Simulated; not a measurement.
The gradient vanishes at this geometry of Ge2H8Si (drawn as [GeH3][SiH2][GeH3]) (point group C2v).

```xyz
11

Ge     1.9835     0.0000    -0.3579
Si     0.0000     0.0000     0.9902
Ge    -1.9835     0.0000    -0.3579
H      2.8455     1.2540    -0.0746
H      2.8455    -1.2540    -0.0746
H      1.6171     0.0000    -1.8621
H      0.0000    -1.2090     1.8741
H      0.0000     1.2090     1.8741
H     -2.8455     1.2540    -0.0746
H     -2.8455    -1.2540    -0.0746
H     -1.6171     0.0000    -1.8621
```
Charge 0, spin multiplicity 1.

Problem. A frequency calculation with PBE-D3(BJ)/def2-TZVP, restricted as run follows. What does it show?

Solution. Saddle of order 2, 86i, 84i cm⁻¹. Modes (cm⁻¹): 86i, 84i, 77, 296, 321, 378, 401, 431, 485, 504, 648, 665, 772, 779, 849, 852, 854, 855, 892, 2069, 2072, 2082, 2086, 2086, 2087, 2146, 2160. The lowest imaginary mode moves mainly H4, H5, H10, H9, H6. Stepping along it and relaxing lowers the energy by 1.51 kcal/mol: the bonds are kept (that point against this one: another conformation, Ge–Si–Ge–H torsions 60/180° against 0/120°), and the point group is then C2v (minimum). The finite-difference Hessian keeps the D3 coordination weights fixed.
